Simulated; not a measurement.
Reactions of `C=N[SiH](C)Cl`.

Program: an electronic-structure code. Geometries: PBE0-D4/def2-TZVP. ΔE: electronic, gas phase. CCSD(T)/CBS adds triple-zeta CCSD(T) − MP2 to the extrapolated MP2 energy (def2 sets, frozen cores). This one scheme is used for every species. DFT in def2-TZVPP. Triplets are unrestricted, without spin–orbit coupling. For Ge outer-core shells are correlated without core-valence functions, which leaves a few kJ/mol of doubt a bond. Scalar relativity is left out up to krypton. One conformer a species, not always the lowest.

```json
{"reaction": "`C=N[SiH](C)Cl` + `N=C=O` → `C[SiH](Cl)N=C=O` + `C=N`", "r2SCAN-D4 (eV)": "-0.43", "CCSD(T)/CBS(def2) (eV)": "-0.48"}
{"reaction": "`C=N[SiH](C)Cl` + `N=[C](O)[GeH3]` → `C[SiH](Cl)[GeH3]` + `C=NC(=N)O`", "r2SCAN-D4 (eV)": "0.34", "CCSD(T)/CBS(def2) (eV)": "0.42"}
{"reaction": "`C=N[SiH](C)Cl` + SiH₄ → `C=N[SiH](C)[SiH3]` + HCl", "r2SCAN-D4 (eV)": "1.27", "CCSD(T)/CBS(def2) (eV)": "1.28"}
{"reaction": "`C=N[SiH](C)Cl` → `C/C=N\\[SiH2]Cl`", "r2SCAN-D4 (eV)": "0.32", "CCSD(T)/CBS(def2) (eV)": "0.36"}
{"reaction": "`C=N[SiH](C)Cl` → `C=N[SiH2]Cl` + `[CH2]` (triplet)", "r2SCAN-D4 (eV)": "4.87", "CCSD(T)/CBS(def2) (eV)": "5.07"}
{"reaction": "`C=N[SiH](C)Cl` + `BS` → `BS[SiH](C)Cl` + `C=N`", "r2SCAN-D4 (eV)": "0.00", "CCSD(T)/CBS(def2) (eV)": "-0.03"}
{"reaction": "`C=N[SiH](C)Cl` + `BC` → `BC[SiH](C)Cl` + `C=N`", "r2SCAN-D4 (eV)": "0.38", "CCSD(T)/CBS(def2) (eV)": "0.34"}
{"reaction": "`C=N[SiH](C)Cl` → `CN(C)[Si]Cl`", "r2SCAN-D4 (eV)": "0.68", "CCSD(T)/CBS(def2) (eV)": "0.63"}
{"reaction": "`C=N[SiH](C)Cl` → `C=NC` + `[SiH]Cl`", "r2SCAN-D4 (eV)": "3.44", "CCSD(T)/CBS(def2) (eV)": "3.27"}
{"reaction": "`C=N[SiH](C)Cl` → `C[Si]Cl` + `C=N`", "r2SCAN-D4 (eV)": "2.72", "CCSD(T)/CBS(def2) (eV)": "2.55"}
```

Largest T1 diagnostic: 0.018, for `N=C=O`.

Wall-clock times of runs on species here (2 to 14 atoms): PBE0-D4/def2-TZVPP single point (21 runs), 0.2 to 7 s each; r2SCAN-D4/def2-TZVPP single point (21 runs), 0.6 to 10 s each; PBE0-D4/def2-TZVP relaxation (21 runs), 0.65 to 65 s each; PBE0-D4/def2-TZVP vibrational analysis (16 runs), 1.5 s to 3.1 min each; CCSD(T)/def2-TZVPP single point (21 runs), 0.25 s to 22 min each. They ran on 2 to 4 threads of various AMD EPYC and Arm Neoverse processors (where recorded). Some hosts were shared, and the program was a development build.
